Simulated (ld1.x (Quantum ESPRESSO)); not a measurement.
Logarithmic derivatives: einsteinium, TM semilocal

```
Element                 : einsteinium (Es)
Generator               : ld1.x (Quantum ESPRESSO) 7.5
Type                    : norm-conserving Troullier–Martins (semilocal form)
Functional              : PBE
Relativity              : scalar-relativistic
Frozen core             : [Xe] 4f14 5d10 6s2
Valence charge          : 19
Reference configuration : 5f11 6p6 6d0 7s0.5 7p0 (charge +1.5)
Partial waves           : 7s (bound): rc 3.05 bohr; 6p (bound): rc 2.55 bohr; 5f (bound): rc 1.00 bohr; 6d (bound, empty): rc 2.60 bohr
Local potential         : the d channel
Core correction         : Bessel-smoothed model core inside 0.55 bohr
```

The phase is arctan(r·u′/u) with u = r·R(r), unwrapped; energies in Ry, scanned from -5 to 5 Ry. A pole is an energy at which the radial function vanishes at the test radius. The pseudo phase is shifted by a multiple of π to meet the all-electron one at the reference energy, and phase errors are pseudo minus all-electron; the curves can meet again beyond the range given. Levels narrower than the energy grid can be missing from the lists of poles.

Question: For each channel, where are the poles, and over which energies does the pseudopotential scatter like the atom?

Answer:

```
channel  radius (bohr)  reference energy (Ry)  poles, all-electron  poles, pseudo  unbroken range about the reference energy with phases within 0.05 rad  phase error 1 Ry above the reference energy (rad)
      s           3.32                  -0.92                 0.47     0.38, 3.97                                                              below 1.2                                             -0.010
      p           3.32                  -2.58          -2.51, 2.00    -2.51, 1.50                                                             below -0.8                                             -0.006
      d           3.32                  -0.71          -0.15, 4.30    -0.15, 4.04                                                              below 1.3                                             -0.003
      f           3.32                  -1.10          -1.08, 2.36    -1.08, 2.36                                                        the whole range                                             +0.000
```

Phases in the d channel:

| E (Ry) | all-electron | pseudo |
| --- | --- | --- |
| -5.00 | 1.424 | 1.424 |
| -4.74 | 1.419 | 1.419 |
| -4.48 | 1.414 | 1.414 |
| -4.22 | 1.408 | 1.408 |
| -3.96 | 1.401 | 1.401 |
| -3.70 | 1.394 | 1.394 |
| -3.44 | 1.385 | 1.385 |
| -3.18 | 1.375 | 1.375 |
| -2.92 | 1.363 | 1.363 |
| -2.66 | 1.348 | 1.348 |
| -2.40 | 1.329 | 1.329 |
| -2.14 | 1.304 | 1.304 |
| -1.88 | 1.269 | 1.269 |
| -1.62 | 1.215 | 1.214 |
| -1.36 | 1.116 | 1.116 |
| -1.10 | 0.874 | 0.874 |
| -0.84 | -0.085 | -0.085 |
| -0.58 | -1.196 | -1.196 |
| -0.32 | -1.484 | -1.484 |
| -0.06 | -1.603 | -1.605 |
| 0.20 | -1.681 | -1.683 |
| 0.46 | -1.747 | -1.751 |
| 0.72 | -1.820 | -1.827 |
| 0.98 | -1.919 | -1.934 |
| 1.24 | -2.084 | -2.122 |
| 1.50 | -2.438 | -2.550 |
| 1.76 | -3.233 | -3.450 |
| 2.02 | -3.977 | -4.095 |
| 2.28 | -4.294 | -4.354 |
| 2.54 | -4.442 | -4.480 |
| 2.80 | -4.526 | -4.554 |
| 3.06 | -4.581 | -4.604 |
| 3.32 | -4.621 | -4.641 |
| 3.58 | -4.651 | -4.670 |
| 3.84 | -4.676 | -4.695 |
| 4.10 | -4.697 | -4.717 |
| 4.36 | -4.716 | -4.738 |
| 4.62 | -4.734 | -4.758 |
| 4.88 | -4.752 | -4.779 |

Cost: the run behind this took 3 s of wall time on one thread (processor not recorded).
